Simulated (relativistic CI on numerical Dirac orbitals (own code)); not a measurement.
# Radial parameters of No⁶⁺

These numbers are calculated, not measured: Dirac-Coulomb-Breit CI, orbitals from a KLI potential per configuration, a model potential for QED, unscaled Slater integrals (own radial code, finite nucleus).

Slater integrals F^k, G^k are unscaled and averaged over j, outside the closed core [Xe] 4f14; ζ comes from projecting the Hamiltonian with its Breit term on Σ l·s of the shell.

- 5d10 5f10 6s2 6p6: F^2(5f,5f) = 108550, F^4(5f,5f) = 71824, F^6(5f,5f) = 53104, ζ(5f) = 5977.5 cm⁻¹; <r>(5f) = 0.9276, <r^2>(5f) = 1.008 (bohr units).
- 5d10 5f12 6s2 6p4: F^2(5f,5f) = 105600, F^4(5f,5f) = 69656, F^6(5f,5f) = 51414, ζ(5f) = 5435.9, F^2(6p,6p) = 76911, F^2(5f,6p) = 70497, G^2(5f,6p) = 42103, G^4(5f,6p) = 32068, ζ(6p) = 113030 cm⁻¹; <r>(5f) = 0.9507, <r^2>(5f) = 1.064, <r>(6p) = 1.397, <r^2>(6p) = 2.183 (bohr units).
- 5d10 5f11 6s2 6p5: F^2(5f,5f) = 107080, F^4(5f,5f) = 70740, F^6(5f,5f) = 52258, ζ(5f) = 5704.9, F^2(5f,6p) = 70911, G^2(5f,6p) = 41766, G^4(5f,6p) = 31935, ζ(6p) = 115470 cm⁻¹; <r>(5f) = 0.939, <r^2>(5f) = 1.035, <r>(6p) = 1.387, <r^2>(6p) = 2.152 (bohr units).

Averages of the first 10 configurations, taken without configuration mixing, which lowers the lowest level and can move excited configurations by several eV; other configurations of the list can lie among them:

```json
{"Configuration": "5d10 5f10 6s2 6p6", "Parity": "even", "States": "1001", "Average energy above the lowest level (eV)": "8.8"}
{"Configuration": "5d10 5f12 6s2 6p4", "Parity": "even", "States": "1365", "Average energy above the lowest level (eV)": "39.8"}
{"Configuration": "5d10 5f11 6s2 6p5", "Parity": "even", "States": "2184", "Average energy above the lowest level (eV)": "23.5"}
{"Configuration": "5d10 5f9 6s2 6p6 7s", "Parity": "odd", "States": "4004", "Average energy above the lowest level (eV)": "45.6"}
{"Configuration": "5d10 5f12 6p6", "Parity": "even", "States": "91", "Average energy above the lowest level (eV)": "129.9"}
{"Configuration": "5d10 5f12 6s 6p5", "Parity": "odd", "States": "1092", "Average energy above the lowest level (eV)": "83.0"}
{"Configuration": "5d10 5f11 6s 6p6", "Parity": "odd", "States": "728", "Average energy above the lowest level (eV)": "68.7"}
{"Configuration": "5d10 5f9 6s2 6p6 8s", "Parity": "odd", "States": "4004", "Average energy above the lowest level (eV)": "72.4"}
{"Configuration": "5d10 5f11 6s 6p5 7s", "Parity": "even", "States": "8736", "Average energy above the lowest level (eV)": "115.7"}
{"Configuration": "5d9 5f11 6s2 6p6", "Parity": "odd", "States": "3640", "Average energy above the lowest level (eV)": "163.7"}
```

Run time: the run behind this took 2.2 s of wall time on one thread (processor not recorded).
